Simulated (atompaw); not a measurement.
# PBE PAW (atompaw) dataset for Cd, scalar-relativistic all-electron reference.

| Property | Result |
| --- | --- |
| Element | Cd (Z = 48) |
| Generator | atompaw 4.2.0.5 |
| Type | PAW |
| Functional | PBE |
| Relativity | scalar-relativistic |
| Frozen core | [Ar] 3d10 4s2 |
| Valence charge | 18 |
| Reference configuration | 4p6 4d9 5s0 5p0 (charge +3) |
| Partial waves | 5s (bound, empty): rc 2.05 bohr; 5s channel at 3 Ry: rc 2.05 bohr; 4p (bound): rc 1.70 bohr; 5p (bound, empty): rc 1.85 bohr; 4d (bound): rc 1.75 bohr; 4d channel at -0.85 Ry: rc 1.75 bohr |
| Local potential | ultrasoft scheme with l = 3 at 1 Ry, radius 2.00 bohr |
| Core correction | smooth core density matched at 1.45 bohr |
| Augmentation charge | sinc compensation charge, radius 1.90 bohr; PAW radius 2.05 bohr; waves and projectors: custom polynom vanderbiltortho |

Estimate the cutoffs (Ry, on a coarse ladder) from which the occupation-weighted sum of valence levels, in a spherical-Bessel basis at the reference potential, stays within 10 and 1 mRy of its value at 400 Ry.

50 Ry and 80 Ry.

What does a ghost test show?

Ghost state, extra bound levels that the all-electron valence spectrum of the same l lacks: s at -498.6 eV. A true bound ghost makes a file unfit for plane-wave use.

Is the overlap operator S = 1 + Σ q|β⟩⟨β| positive definite (Bessel basis up to 400 Ry)?

Yes: its lowest eigenvalue is 0.04 (s channel).

Time and hardware: the atompaw run behind this took 1.4 s on one thread (processor not recorded).
